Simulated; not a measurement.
Cs XX, 36 electrons, occupied as [Ar] 3d10 4s1.75 4p6 4d0.25 (fractional occupations, a model configuration). Method: non-relativistic Kohn-Sham, PBE, spin-polarised, spherical densities, point nucleus; open shells are filled with parallel spins first (spin-orbit coupling, left out, can overturn this in heavy ions); relativity is left out, which matters for an element this heavy; computed with a radial shooting solver on a logarithmic mesh with Libxc functionals.

Normalised radial functions P(r) = r R(r), r in bohr:

r	4s up	4d up
0.00169	0.0944	0.0000
0.001921	0.1059	0.0000
0.002165	0.1177	0.0000
0.002461	0.1316	0.0000
0.002775	0.1457	0.0001
0.003154	0.1620	0.0001
0.003556	0.1784	0.0001
0.004042	0.1971	0.0002
0.004557	0.2156	0.0003
0.005179	0.2361	0.0004
0.005839	0.2558	0.0005
0.006637	0.2769	0.0008
0.007483	0.2962	0.0011
0.008505	0.3155	0.0016
0.009589	0.3315	0.0023
0.0109	0.3452	0.0032
0.01229	0.3536	0.0045
0.01385	0.3563	0.0063
0.01575	0.3509	0.0090
0.01775	0.3363	0.0124
0.02018	0.3087	0.0175
0.02275	0.2696	0.0239
0.02586	0.2123	0.0332
0.02916	0.1431	0.0450
0.03314	0.0530	0.0616
0.03736	-0.0451	0.0820
0.04246	-0.1608	0.1103
0.04788	-0.2740	0.1441
0.05441	-0.3911	0.1892
0.06135	-0.4870	0.2411
0.06973	-0.5609	0.3073
0.07862	-0.5904	0.3793
0.08936	-0.5657	0.4652
0.1007	-0.4808	0.5513
0.1145	-0.3211	0.6432
0.1291	-0.1126	0.7220
0.1467	0.1537	0.7871
0.1654	0.4155	0.8185
0.1865	0.6515	0.8085
0.212	0.8280	0.7391
0.239	0.8817	0.6097
0.2717	0.7883	0.3993
0.3063	0.5522	0.1393
0.3482	0.1643	-0.1884
0.3925	-0.2782	-0.5170
0.4461	-0.7585	-0.8533
0.503	-1.1405	-1.1180
0.5717	-1.4049	-1.3084
0.6446	-1.4808	-1.3753
0.7326	-1.3803	-1.3192
0.826	-1.1569	-1.1627
0.9388	-0.8522	-0.9236
1.059	-0.5713	-0.6777
1.203	-0.3279	-0.4371
1.356	-0.1706	-0.2587
1.542	-0.0726	-0.1290
1.738	-0.0276	-0.0582
1.976	-0.0081	-0.0210
2.228	-0.0021	-0.0068

4s up: eigenvalue -630.17 eV, 3 radial nodes at r = 0.0354, 0.137, 0.365 bohr, <r> = 0.665 bohr, 90 % of the charge inside 0.941 bohr. 4d up: eigenvalue -494.52 eV, 1 radial node at r = 0.324 bohr, <r> = 0.689 bohr, 90 % of the charge inside 1.01 bohr.

Cost: the run behind this took 0.17 s of wall time on one thread (processor not recorded).
